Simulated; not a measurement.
Reactions of F$_{2}$GaH$_{3}$Si (`[F][Ga]([F])[SiH3]`).

Isolated molecules relaxed with PBE0-D4/def2-TZVP; ΔE leaves out vibrations. CCSD(T)/CBS is the MP2 limit (def2-TZVPP, def2-QZVPP) plus CCSD(T) − MP2 in def2-TZVPP, frozen cores. This one scheme is used for every species. Functionals use def2-TZVPP. For Br, Ga, Sc outer-core shells are correlated without core-valence functions, which leaves a few kJ/mol of doubt a bond. Scalar relativity is left out up to krypton. Each species was taken in one conformer, which may not be the lowest.

```tsv
reaction	PBE-D4 (eV)	CCSD/CBS(def2) (eV)	B2PLYP (eV)	ωB97X-V (eV)
`[F][Ga]([F])[SiH3]` + `[CH3][AlH][BH]O` → `[CH3][Al]([SiH3])[BH]O` + `[F][GaH][F]`	0.14	0.22	0.23	0.19
`[F][Ga]([F])[SiH3]` + `OB(O[SiH3])O[SiH3]` → `[SiH3]OB(O[SiH3])O[SiH3]` + `[F][GaH][F]`	-0.49	-0.76	-0.77	-0.74
`[F][Ga]([F])[SiH3]` + `SC1CO1` → `[SiH3]SC1CO1` + `[F][GaH][F]`	-0.20	-0.28	-0.27	-0.29
`[F][Ga]([F])[SiH3]` + silanol → `[F][Ga]([F])[O][SiH3]` + SiH₄	0.00	-0.25	-0.28	-0.24
`[F][Ga]([F])[SiH3]` + H₂S → `[F][Ga]([F])[SH]` + SiH₄	-0.41	-0.52	-0.54	-0.52
`[F][Ga]([F])[SiH3]` + HBr → `[F][Ga]([F])[Br]` + SiH₄	-0.64	-0.80	-0.84	-0.81
`[F][Ga]([F])[SiH3]` + `[NH2][Sc]([OH])[OH]` → `[NH2][Sc]([OH])[O][SiH3]` + `[F][GaH][F]`	-0.61	-0.89	-0.88	-0.84
`[F][Ga]([F])[SiH3]` + `O[SiH2][SiH2]O` → `O[SiH2][SiH2]O[SiH3]` + `[F][GaH][F]`	-0.51	-0.76	-0.76	-0.74
`[F][Ga]([F])[SiH3]` + `[CH3][Al]([OH])[OH]` → `[CH3][Al]([OH])[O][SiH3]` + `[F][GaH][F]`	-0.58	-0.86	-0.87	-0.84
```

Question: Give the CCSD(T)/CBS values in the same order. (Best estimate.)

Answer: the program gave: 0.20, -0.74, -0.28, -0.23, -0.52, -0.79, -0.86, -0.74, -0.83 eV.

Largest T1 diagnostic: 0.016, for `[NH2][Sc]([OH])[OH]`.

Wall times of runs on species here (2 to 16 atoms): PBE-D4/def2-TZVPP single point (21 runs), 0.2 to 4.3 s each on 2 to 4 threads, plus one NVIDIA H100 GPU for 3 of the runs; PBE0-D4/def2-TZVP vibrational analysis (19 runs), 2.9 s to 4.4 min each on 2 to 4 threads, plus one NVIDIA H100 GPU for 2 of the runs. They ran on various AMD EPYC, Arm Neoverse and Intel Xeon processors (where recorded). Some hosts and some GPUs were shared with other jobs. The program was a development build.
